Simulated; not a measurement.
## Nudged elastic band run: F₂GeH₄

Input:

```yaml
crystal:
  periodic: [false, false, false]
  atoms:
    - { symbol: Ge, position_ang: [0.482039, -0.022901, -0.297121] }
    - { symbol: F, position_ang: [0.003477, -0.310197, 1.34397] }
    - { symbol: H, position_ang: [1.997255, 0.181785, -0.306562] }
    - { symbol: H, position_ang: [-0.424693, 1.067574, -0.866223] }
    - { symbol: F, position_ang: [0.133902, -1.4989, -1.127467] }
    - { symbol: H, position_ang: [-3.029306, 0.336896, 1.916456] }
    - { symbol: H, position_ang: [-2.293774, 0.139646, 1.887147] }
basis:
  gaussian: { orbitals: def2-SVP }
hamiltonian:
  xc: pbe0
  dispersion: d4
neb:
  order_check: false
  images: 7
  f_tol: 0.05
  max_iterations: 60
  final_atoms:
    - { symbol: Ge, position_ang: [-0.22976174, -0.31570473, -0.31737486] }
    - { symbol: F, position_ang: [-0.64904205, 1.11040282, 2.08431917] }
    - { symbol: H, position_ang: [1.07070158, -0.52832427, 0.46379098] }
    - { symbol: H, position_ang: [-0.44568805, 1.12532491, -0.78912529] }
    - { symbol: F, position_ang: [-0.0628588, -1.26881398, -1.77586215] }
    - { symbol: H, position_ang: [-1.45886704, -0.90404941, 0.3956302] }
    - { symbol: H, position_ang: [-1.35558391, 0.67506767, 2.48882196] }
  initial_path:
    images:
      - { positions_ang: [[0.482039, -0.022901, -0.297121], [0.003477, -0.310197, 1.34397], [1.997255, 0.181785, -0.306562], [-0.424693, 1.067574, -0.866223], [0.133902, -1.4989, -1.127467], [-3.029306, 0.336896, 1.916456], [-2.293774, 0.139646, 1.887147]] }
      - { positions_ang: [[0.36829031, -0.01032595, -0.21324012], [-0.0314112, -0.24440823, 1.5230946], [1.87907489, 0.15940394, -0.31907964], [-0.49403438, 1.12235842, -0.77273696], [-0.06689051, -1.46073878, -1.00308379], [-2.71415793, 0.24038144, 1.55641923], [-2.07197118, 0.08723216, 1.77882668]] }
      - { positions_ang: [[0.25454161, 0.00224909, -0.12935924], [-0.0662994, -0.17861946, 1.7022192], [1.76089477, 0.13702287, -0.33159728], [-0.56337575, 1.17714284, -0.67925091], [-0.26768302, -1.42257756, -0.87870059], [-2.39900986, 0.14386689, 1.19638246], [-1.85016836, 0.03481832, 1.67050635]] }
      - { positions_ang: [[0.14079292, 0.01482414, -0.04547836], [-0.1011876, -0.1128307, 1.8813438], [1.64271466, 0.11464181, -0.34411492], [-0.63271713, 1.23192726, -0.58576487], [-0.46847553, -1.38441634, -0.75431738], [-2.08386178, 0.04735233, 0.8363457], [-1.62836554, -0.01759551, 1.56218603]] }
      - { positions_ang: [[0.02704423, 0.02739918, 0.03840253], [-0.1360758, -0.04704193, 2.06046839], [1.52453455, 0.09226075, -0.35663256], [-0.70205851, 1.28671169, -0.49227882], [-0.66926804, -1.34625512, -0.62993417], [-1.76871371, -0.04916222, 0.47630893], [-1.40656272, -0.07000935, 1.45386571]] }
      - { positions_ang: [[-0.03715726, -0.05837679, -0.05054182], [-0.26431736, 0.24231926, 2.06643109], [1.41107631, -0.06288551, -0.15152668], [-0.63796589, 1.24636499, -0.56649044], [-0.51766573, -1.32689484, -0.91641617], [-1.69125204, -0.26288402, 0.45613925], [-1.39381802, 0.1162599, 1.71260477]] }
      - { positions_ang: [[-0.10135875, -0.14415277, -0.13948617], [-0.39255892, 0.53168045, 2.07239378], [1.29761807, -0.21803176, 0.05357921], [-0.57387328, 1.2060183, -0.64070205], [-0.36606342, -1.30753455, -1.20289816], [-1.61379038, -0.47660582, 0.43596956], [-1.38107331, 0.30252916, 1.97134383]] }
      - { positions_ang: [[-0.16556025, -0.22992875, -0.22843052], [-0.52080049, 0.82104163, 2.07835648], [1.18415982, -0.37317802, 0.25868509], [-0.50978066, 1.16567161, -0.71491367], [-0.21446111, -1.28817427, -1.48938016], [-1.53632871, -0.69032762, 0.41579988], [-1.36832861, 0.48879841, 2.23008289]] }
      - { positions_ang: [[-0.22976174, -0.31570473, -0.31737486], [-0.64904205, 1.11040282, 2.08431917], [1.07070158, -0.52832427, 0.46379098], [-0.44568805, 1.12532491, -0.78912529], [-0.0628588, -1.26881398, -1.77586215], [-1.45886704, -0.90404941, 0.3956302], [-1.35558391, 0.67506767, 2.48882196]] }
```

Command:

```bash
$ dft run input.yaml --threads 1 --pin off --max-ram 2048MiB --backend cpu --events-out ev --progress --plain --runs-dir out
```

Output, in part (warnings, iteration lines, the closing report on the highest movable image, with atoms numbered from 0):

```
NEB end point (image 0): max|allowed force component| = 2.469e-2 eV/Å (the criterion of neb.relax_end_points is 1.000e-2)
NEB end point (image 8): max|allowed force component| = 4.885e-3 eV/Å (the criterion of neb.relax_end_points is 1.000e-2)
NEB iter   1: max|band force component| = 5.074e0 eV/Å  barrier→ = 3.1708 eV  barrier← = 2.7744 eV  Δτ_max = 0.2000 Å  (210 SCF iters)
NEB iter   2: max|band force component| = 2.197e0 eV/Å  barrier→ = 2.1617 eV  barrier← = 1.7652 eV  Δτ_max = 0.2000 Å  (211 SCF iters)
NEB iter   3: max|band force component| = 1.087e0 eV/Å  barrier→ = 1.7318 eV  barrier← = 1.3354 eV  Δτ_max = 0.1326 Å  (198 SCF iters)
NEB iter   4: max|band force component| = 6.752e-1 eV/Å  barrier→ = 1.6893 eV  barrier← = 1.2928 eV  Δτ_max = 0.0752 Å  (192 SCF iters)
NEB iter   5: max|band force component| = 7.100e-1 eV/Å  barrier→ = 1.7566 eV  barrier← = 1.3601 eV  CI = image 5  Δτ_max = 0.1832 Å  (193 SCF iters)
NEB iter   6: max|band force component| = 7.833e-1 eV/Å  barrier→ = 1.8385 eV  barrier← = 1.4421 eV  CI = image 5  Δτ_max = 0.0915 Å  (195 SCF iters)
NEB iter   7: max|band force component| = 4.342e-1 eV/Å  barrier→ = 1.8261 eV  barrier← = 1.4296 eV  CI = image 5  Δτ_max = 0.0687 Å  (192 SCF iters)
NEB iter   8: max|band force component| = 2.854e-1 eV/Å  barrier→ = 1.7937 eV  barrier← = 1.3973 eV  CI = image 5  Δτ_max = 0.0923 Å  (189 SCF iters)
NEB iter   9: max|band force component| = 2.463e-1 eV/Å  barrier→ = 1.7674 eV  barrier← = 1.3710 eV  CI = image 5  Δτ_max = 0.0927 Å  (191 SCF iters)
NEB iter  10: max|band force component| = 2.893e-1 eV/Å  barrier→ = 1.7555 eV  barrier← = 1.3591 eV  CI = image 5  Δτ_max = 0.0467 Å  (188 SCF iters)
NEB iter  11: max|band force component| = 2.320e-1 eV/Å  barrier→ = 1.7501 eV  barrier← = 1.3537 eV  CI = image 5  Δτ_max = 0.0462 Å  (192 SCF iters)
NEB iter  12: max|band force component| = 1.931e-1 eV/Å  barrier→ = 1.7437 eV  barrier← = 1.3473 eV  CI = image 5  Δτ_max = 0.0465 Å  (192 SCF iters)
NEB iter  13: max|band force component| = 1.299e-1 eV/Å  barrier→ = 1.7390 eV  barrier← = 1.3426 eV  CI = image 5  Δτ_max = 0.0921 Å  (190 SCF iters)
NEB iter  14: max|band force component| = 7.367e-2 eV/Å  barrier→ = 1.7353 eV  barrier← = 1.3389 eV  CI = image 5  Δτ_max = 0.0921 Å  (191 SCF iters)
NEB iter  15: max|band force component| = 6.359e-2 eV/Å  barrier→ = 1.7345 eV  barrier← = 1.3381 eV  CI = image 5  Δτ_max = 0.0920 Å  (189 SCF iters)
NEB iter  16: max|band force component| = 5.252e-2 eV/Å  barrier→ = 1.7343 eV  barrier← = 1.3378 eV  CI = image 5  Δτ_max = 0.0919 Å  (188 SCF iters)
NEB iter  17: max|band force component| = 4.088e-2 eV/Å  barrier→ = 1.7342 eV  barrier← = 1.3377 eV  CI = image 5  Δτ_max = 0.0000 Å  (342 SCF iters)
Total energy: -61992.49334565 eV, -2278.1821104313 hartree
Atom 0 at    -0.153023     0.067341    -0.024174 Å, force     0.012898    -0.000301    -0.001665 eV/Å
Atom 1 at    -0.370003     0.809971     1.819620 Å, force    -0.009236    -0.005191    -0.000132 eV/Å
Atom 2 at     1.258425    -0.420832     0.276366 Å, force    -0.003523     0.001652    -0.000986 eV/Å
Atom 3 at    -0.522827     1.394863    -0.672606 Å, force     0.000647     0.002509    -0.001187 eV/Å
Atom 4 at    -0.677958    -1.089640    -1.241933 Å, force    -0.004505    -0.001274    -0.000426 eV/Å
Atom 5 at    -1.488004    -0.744248     0.882945 Å, force     0.000226     0.001433     0.007265 eV/Å
Atom 6 at    -1.177709    -0.123552     1.509982 Å, force     0.003493     0.001172    -0.002870 eV/Å
Dipole moment:     0.070097     0.093735     0.037819 e Å
```

It converged. A vibrational analysis at the climbing image gives one clearly imaginary mode, 1028i cm⁻¹: a first-order saddle point. The orbitals stay closed-shell, which can raise the energy where a bond breaks towards radicals; this wasn't checked here.

Final band (atoms are numbered from 1 in the order of the input):

```csv
image,path coordinate (Å),energy (kcal/mol),Ge1–F2 (Å),H6–H7 (Å),Ge1–H6 (Å)
0,0.00,0.0,1.73,0.76,4.17
1,0.93,0.1,1.73,0.76,3.82
2,1.87,0.4,1.73,0.76,3.66
3,2.80,1.7,1.73,0.76,3.21
4,3.73,13.9,1.77,0.76,2.49
5,4.66,40.0,2.00,0.94,1.81
6,5.27,17.2,2.39,1.38,1.59
7,5.89,9.8,2.77,1.89,1.55
8,6.50,9.1,2.82,2.62,1.54
```

Run time: 5.1 min on 1 thread of Arm Neoverse V2, on a shared host, peak memory 0.15 GiB.
